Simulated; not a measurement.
Values are calculated unless marked as measured or tabulated.
Valence configurations of Md+ (all share [Rn]). Level of theory: Dirac Kohn-Sham, BLYP, spin-unpolarised, spherical densities, point nucleus; open shells fill j = l - 1/2 first (a radial shooting solver on a logarithmic mesh with Libxc functionals). Order these by energy: 5f13 7s1; 5f13 6d1; 5f12 6d2; 5f11 6d1 7s1 7p1; 5f12 7s2; 5f11 6d1 7s2; 5f12 6d1 7s1; 5f12.5 6d0.5 7s1; 5f10 6d2 7p2; 5f12 7s1 7p1.

Answer. From the lowest, in eV above it: 5f13 7s1 0.000; 5f12.5 6d0.5 7s1 2.585; 5f13 6d1 3.329; 5f12 7s2 3.343; 5f12 6d1 7s1 5.940; 5f12 7s1 7p1 7.549; 5f12 6d2 8.800; 5f11 6d1 7s2 13.052; 5f11 6d1 7s1 7p1 17.524; 5f10 6d2 7p2 35.655. NIST lists [Rn] 5f13 7s1 as the ground configuration; this level of theory agrees among the configurations tried. The energies are those of spherical spin-averaged densities, not of single terms.

Cost: 10 timed runs behind this took 0.23 to 0.27 s of wall time each (median 0.26 s), on one thread of Arm Neoverse V1. The hosts were shared with other jobs, which can slow a run.
